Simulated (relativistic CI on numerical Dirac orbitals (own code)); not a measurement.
# Hs49+: sensitivity of the levels to the model

Base calculation: Dirac-Coulomb-Breit CI, separate exchange-only KLI orbitals for each configuration, model QED, unscaled Slater integrals.

Configurations in the expansion (outside the closed core [Ar] 3d10): 4s2 4p6 4d10 4f13, 4s2 4p6 4d9 4f14, 4s2 4p6 4d10 4f12 5s, 4s2 4p6 4d10 4f11 5s2, 4s2 4p6 4d10 4f12 5p, 4s2 4p5 4d10 4f14, 4s2 4p6 4d10 4f11 5s 5p, 4s2 4p6 4d9 4f13 5s, 4s2 4p6 4d10 4f12 5d, 4s2 4p6 4d9 4f12 5s2, 4s2 4p6 4d10 4f11 5p2, 4s2 4p6 4d10 4f11 5s 5d, 4s2 4p6 4d8 4f14 5s, 4s 4p6 4d10 4f14, 4s2 4p6 4d10 4f12 5f, 4s2 4p6 4d9 4f13 5p, 4s2 4p6 4d9 4f12 5s 5p, 4s2 4p6 4d10 4f11 5p 5d, 4s2 4p6 4d8 4f14 5p, 4s2 4p6 4d10 4f12 6s, 4s2 4p6 4d10 4f12 5g, 4s2 4p6 4d8 4f13 5s2, 4s2 4p6 4d9 4f12 5p2, 4s2 4p6 4d10 4f11 5d2, 4s2 4p6 4d9 4f13 5d, 4s2 4p6 4d10 4f12 6p, 4s2 4p5 4d10 4f12 5s2, 4s2 4p6 4d8 4f14 5d, 4s2 4p5 4d10 4f13 5s, 4s2 4p5 4d9 4f14 5s, 4s2 4p6 4d10 4f12 6d, 4s2 4p6 4d10 4f12 7s, 4s2 4p6 4d9 4f13 6s, 4p6 4d10 4f14 5s. Levels of other configurations are missing.

Variants: (1) P86 correlation estimate; (2) only the first 3 configurations. Shifts of the energy above 4s2 4p6 4d10 4f13 2F°_7/2, in eV, for the lowest level and the first level of each name with at least 55 % of one term (blank where a level changes its place among those of its configuration and J or its character, or is not in the variant):

```tsv
Level	Base	Δ(1)	Δ(2)
4s2 4p6 4d10 4f13 2F°_7/2	0.000	0.000	0.000
4s2 4p6 4d10 4f13 2F°_5/2	30.869	0.000	-0.016
4s2 4p6 4d10 4f12 5s 4H_13/2	380.068	+1.553	+0.186
4s2 4p6 4d10 4f12 5s 2H_11/2	382.168	+1.553	+0.274
4s2 4p6 4d10 4f12 5s 4F_9/2	382.372	+1.553	+0.423
4s2 4p6 4d10 4f12 5s 4H_11/2	410.911	+1.553	+0.163
4s2 4p6 4d10 4f12 5s 4H_9/2	410.928	+1.553	+0.291
4s2 4p6 4d10 4f12 5s 4F_7/2	413.016	+1.553	+0.438
4s2 4p6 4d10 4f12 5s 4F_5/2	414.444	+1.553	+0.454
4s2 4p6 4d10 4f12 5s 4P_5/2	420.922	+1.554	+0.602
4s2 4p6 4d10 4f12 5s 2I_13/2	422.610	+1.553	+0.218
4s2 4p6 4d10 4f12 5s 2I_11/2	422.779	+1.554	+0.349
4s2 4p6 4d10 4f12 5s 4P_3/2	425.447	+1.554	+0.735
4s2 4p6 4d10 4f12 5s 2P_1/2	426.907	+1.554	+0.721
4s2 4p6 4d10 4f12 5s 4H_7/2	442.497	+1.553	+0.368
4s2 4p6 4d10 4f12 5p 4G°_11/2	485.138	+1.832	
4s2 4p6 4d9 4f14 2D_5/2	490.811	+0.110	+1.030
4s2 4p6 4d10 4f12 5p 2P°_1/2	508.188	+1.833	
4s2 4p6 4d10 4f12 5p 2K°_13/2	527.463	+1.833	
4s2 4p6 4d10 4f12 5p 2H°_11/2	528.315	+1.832	
4s2 4p6 4d9 4f14 2D_3/2	597.112	+0.111	+1.253
4s2 4p6 4d10 4f12 5p 4I°_15/2	711.569	+1.833
```

At this charge energies of transitions that change n are usually good to better than 1 %, and those within a shell (Δn = 0) to a few per cent.

Ionisation energy from the two ground configurations alone: base 2717.31 eV; P86 correlation estimate 2719.72 eV.

LS names give the leading component of a level, which can be under half, so a name can repeat, a term be missing and a line seem to break the LS rules.

Timing: 3 timed runs behind this needed 0.2 to 19 s of wall time each, on one thread (processor not recorded).
